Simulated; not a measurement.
**Ligand exchange: Cd(CH3)Cl + C4H11N → Cd(CH3)(NH2) + C4H9Cl**

Species: Cd(CH3)Cl, singlet; C4H11N (butylamine) `CCCCN`, singlet; Cd(CH3)(NH2), singlet; C4H9Cl (1-chlorobutane) `CCCCCl`, singlet. The partners trade Cl for NH2: Cd–Cl and C–NH2 bonds give way to Cd–NH2 and C–Cl.

Shapes, held fixed at every level: PBE0-D4/def2-TZVP. Flexible molecules stand in one conformer, not always the lowest. Programs: an electronic-structure code. Electronic energies: no zero-point or thermal term.

```csv
level,kind,ΔE (kJ/mol),less CCSD(T)/def2-TZVPP
HF/def2-TZVPP,Hartree–Fock,+156.2,+36.3
B3LYP-D4/def2-TZVPP,global hybrid,+124.0,+4.1
wB97X-V/def2-TZVPP,range-separated hybrid,+127.8,+7.9
B2PLYP/def2-TZVPP,double hybrid,+121.0,+1.1
MP2/def2-TZVPP,perturbation theory,+114.6,-5.3
CCSD/def2-TZVPP,coupled cluster or CI,+125.7,+5.8
CCSD(T)/def2-TZVPP,coupled cluster or CI,+119.9,0.0
```

The highest level, CCSD(T)/def2-TZVPP, gives ΔE = +119.9 kJ/mol; the levels span +114.6 to +156.2. The column of differences is taken from that level and isn't an error. No measured value is set beside it here. For atoms past krypton def2 sets carry core potentials with scalar relativity. Outer-core shells of Cd are correlated in most correlated rows, in sets that cover them unevenly.

Timing: 18 timed runs behind this (inputs of 6 to 16 atoms) took 1.3 s to 2.9 min of wall time each (median 3.8 s), on 2 to 4 threads of Intel Xeon 6975P-C (where recorded). Some hosts were shared with other jobs. The program was a development build.
